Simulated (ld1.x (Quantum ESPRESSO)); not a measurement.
bismuth (Bi) TM: all-electron and pseudo phase curves

ld1.x (Quantum ESPRESSO) 7.5 input, shortened:

```
&input
   title='Bi', zed=83., rel=0, dft='REVPBE', iswitch=3,
   config='[Xe] 4f14 5d10 6s1.75 6p3.25'
 /
 &inputp
   pseudotype=2, tm=.true., lloc=-1, rcloc=2.20,
   nlcc=.false.
 /
2
6S  1  0   1.75   0.00  2.32  2.32  0.0
6P  2  1   3.25   0.00  2.60  2.60  0.0
 &test
   configts(1)='6s1.75 6p3.25'
 /
```

The phase is arctan(r·u′/u) with u = r·R(r), unwrapped; energies in Ry, scanned from -3 to 5 Ry. A pole is an energy at which the radial function vanishes at the test radius. The pseudo phase is shifted by a multiple of π to meet the all-electron one at the reference energy, and phase errors are pseudo minus all-electron; the curves can meet again beyond the range given. Levels narrower than the energy grid can be missing from the lists of poles.

A narrow feature of the pseudo curve, probably an extra level, lies near -0.74 Ry in the s channel; the grid steps over it, so the window and error are not given (n/a).

| channel | radius (bohr) | reference energy (Ry) | poles, all-electron | poles, pseudo | unbroken range about the reference energy with phases within 0.05 rad | phase error 1 Ry above the reference energy (rad) |
| --- | --- | --- | --- | --- | --- | --- |
| s | 2.86 | -0.84 | 0.23 | 0.28 | n/a | n/a |
| p | 2.86 | -0.35 | 1.28 | 1.09, 3.19 | below 1.4 | -0.015 |

Note: ghost states, extra bound levels that the all-electron valence spectrum of the same l lacks: s at -9.8 eV, d at -2.42 eV. A true bound ghost makes a file unfit for plane-wave use.

Phases in the p channel:

| E (Ry) | all-electron | pseudo |
| --- | --- | --- |
| -3.00 | 1.332 | 1.330 |
| -2.76 | 1.317 | 1.315 |
| -2.52 | 1.299 | 1.297 |
| -2.28 | 1.277 | 1.275 |
| -2.04 | 1.250 | 1.247 |
| -1.80 | 1.213 | 1.210 |
| -1.56 | 1.163 | 1.159 |
| -1.32 | 1.089 | 1.085 |
| -1.08 | 0.970 | 0.965 |
| -0.84 | 0.753 | 0.748 |
| -0.60 | 0.314 | 0.311 |
| -0.36 | -0.397 | -0.397 |
| -0.12 | -0.936 | -0.939 |
| 0.12 | -1.206 | -1.211 |
| 0.36 | -1.349 | -1.358 |
| 0.60 | -1.436 | -1.450 |
| 0.84 | -1.496 | -1.516 |
| 1.08 | -1.541 | -1.568 |
| 1.32 | -1.577 | -1.617 |
| 1.56 | -1.607 | -1.671 |
| 1.80 | -1.635 | -1.746 |
| 2.04 | -1.661 | -1.905 |
| 2.28 | -1.688 | -2.800 |
| 2.52 | -1.715 | -4.361 |
| 2.76 | -1.746 | -4.588 |
| 3.00 | -1.782 | -4.671 |
| 3.24 | -1.826 | -4.720 |
| 3.48 | -1.884 | -4.757 |
| 3.72 | -1.966 | -4.788 |
| 3.96 | -2.092 | -4.818 |
| 4.20 | -2.309 | -4.849 |
| 4.44 | -2.713 | -4.884 |
| 4.68 | -3.336 | -4.926 |
| 4.92 | -3.861 | -4.980 |

Timing: the calculation behind this took 2 s (wall time) on one thread (processor not recorded).
